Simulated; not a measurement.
Consider the ligand exchange at a Ge–C bond: `[CH3][GeH2][CH3]` + `C#CO` → `C#C[O][GeH2][CH3]` + CH₄.

Program: an electronic-structure code. Geometries: PBE0-D4/def2-TZVP. ΔE: electronic, gas phase. CCSD(T)/CBS is the MP2 limit (def2-TZVPP, def2-QZVPP) plus CCSD(T) − MP2 in def2-TZVPP, frozen cores. This one scheme is used for every species. Functionals use def2-TZVPP. For Ge outer-core shells are correlated without core-valence functions, which leaves a few kJ/mol of doubt a bond. Scalar relativity is left out up to krypton. One conformer a species, not always the lowest.

| level | ΔE (eV) |
| --- | --- |
| PBE-D4 | -0.71 |
| r2SCAN-D4 | -0.78 |
| ωB97X-V | -0.76 |
| r2SCAN | -0.78 |

Problem. What does CCSD(T)/CBS give? (Best estimate.)

Solution. The program gave: -0.72 eV. The listed levels differ from it by 0.01, -0.06, -0.04, -0.06 eV.

Largest T1 diagnostic among the species: 0.013.

The D4 term adds −0.03 eV with B3LYP and −0.02 eV with PBE0; it sums over pairs of atoms, weighted by their polarisabilities, and B3LYP, whose exchange is more repulsive, gets the larger term. In def2-TZVPP, CCSD(T) changes the Hartree–Fock value by +0.11 eV (the triples alone add −0.01 eV) and MP2 changes it by +0.07 eV.

B3LYP here is the variant with VWN-RPA as its local correlation; programs differ in this.

CCSD(T)/CBS has its own doubt, a few kJ/mol and more with outer-core shells, so smaller differences from it don't rank the levels.

Wall-clock times of runs on species here (5 to 11 atoms): PBE-D4/def2-TZVPP single point (4 runs), 0.3 to 3.9 s each on 2 to 4 threads; CCSD(T)/def2-QZVPP single point (3 runs), 4.8 to 33 s each on 2 to 4 threads, plus one NVIDIA H100 GPU for one of the runs. The processor was Arm Neoverse V2 (where recorded). Some hosts and some GPUs were shared, so the times are rough. The program was a development build.
